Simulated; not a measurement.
Program: an electronic-structure code. Geometries: PBE0-D4/def2-TZVP. ΔE: electronic, gas phase. CCSD(T)/CBS is the MP2 limit (def2-TZVPP, def2-QZVPP) plus CCSD(T) − MP2 in def2-TZVPP, frozen cores. This one scheme is used for every species. DFT in def2-TZVPP. B3LYP here is the variant with VWN-RPA as its local correlation; programs differ in this. For Ge outer-core shells are correlated without core-valence functions, which leaves a few kJ/mol of doubt a bond. Scalar relativity is left out up to krypton. One conformer a species, not always the lowest.

`O=[CH][GeH2][Cl]` + `N[Si](F)(F)Cl` → `F[Si](F)(Cl)[NH][GeH2][Cl]` + `C=O`  (ligand exchange at a Ge–C bond)

`O=[CH][GeH2][Cl]`:

Z-matrix (Å, degrees):
```
Ge
C 1 2.008
Cl 1 2.156 2 106.1
H 1 1.533 2 111.1 3 -117.2
H 1 1.533 2 111.1 3 117.2
O 2 1.197 1 120.9 3 179.9
H 2 1.114 1 117.6 3 -0.1
```

`N[Si](F)(F)Cl`:

```xyz
7

N     0.547   -0.902   -0.277
Si   -0.326    0.505   -0.006
F     0.359    1.685   -0.796
F    -1.797    0.298   -0.534
Cl   -0.490    1.123    1.921
H     0.156   -1.805   -0.066
H     1.552   -0.904   -0.242
```

`F[Si](F)(Cl)[NH][GeH2][Cl]`:

Cartesian coordinates in Å:
```
F -1.908 -1.925 0.367
Si -0.858 -0.908 0.962
F -1.481 -0.446 2.337
Cl 0.878 -1.867 1.344
N -0.584 0.384 -0.082
Ge 0.989 0.981 -0.813
Cl 1.554 -0.299 -2.450
H -1.406 0.804 -0.494
H 2.103 0.908 0.226
H 0.713 2.367 -1.398
```

`C=O`:

Z-matrix (Å, degrees):
```
C
O 1 1.195
H 1 1.109 2 122.0
H 1 1.109 2 122.0 3 -180.0
```

```tsv
level	ΔE (kJ/mol)
B3LYP-D4	-40.6
ωB97M-V	-42.2
PBE0	-31.0
B3LYP	-29.1
MP2/def2-TZVPP	-52.1
HF/def2-QZVPP	-49.2
MP2/def2-QZVPP	-51.1
CCSD/CBS(def2)	-46.4
```

(1) What does CCSD(T)/CBS give? (Estimate.)

Largest T1 diagnostic among the species: 0.015.

## Answers

(1) The calculation gave: -46.3 kJ/mol. The listed levels differ from it by 5.7, 4.1, 15.3, 17.2, -5.8, -2.9, -4.8, -0.1 kJ/mol.

From PBE to PBE0 (25 % exact exchange), in def2-TZVPP and without D4, ΔE moves by −8.1 kJ/mol. The D4 term adds −11.5 kJ/mol with B3LYP and −6.6 kJ/mol with PBE0; it sums over pairs of atoms, weighted by their polarisabilities, and B3LYP, whose exchange is more repulsive, gets the larger term.

CCSD(T)/CBS has its own doubt, a few kJ/mol and more with outer-core shells, so smaller differences from it don't rank the levels.

Wall times of runs on species here (4 to 10 atoms): PBE0-D4/def2-TZVPP single point (4 runs), 0.35 to 8.5 s each on 2 threads, plus one NVIDIA H100 GPU for one of the runs; B97M-V/def2-TZVPP single point (3 runs), 1.1 to 12 s each on 2 threads; CCSD(T)/def2-TZVPP single point (4 runs), 1 s to 1.8 min each on 2 threads, plus one NVIDIA H100 GPU for 2 of the runs; PBE0-D4/def2-TZVP vibrational analysis (2 runs), 4 s to 2.1 min each on 2 threads. They ran on AMD EPYC 7R13 or Arm Neoverse V2 (where recorded). Some hosts and some GPUs were shared, and the program was a development build.
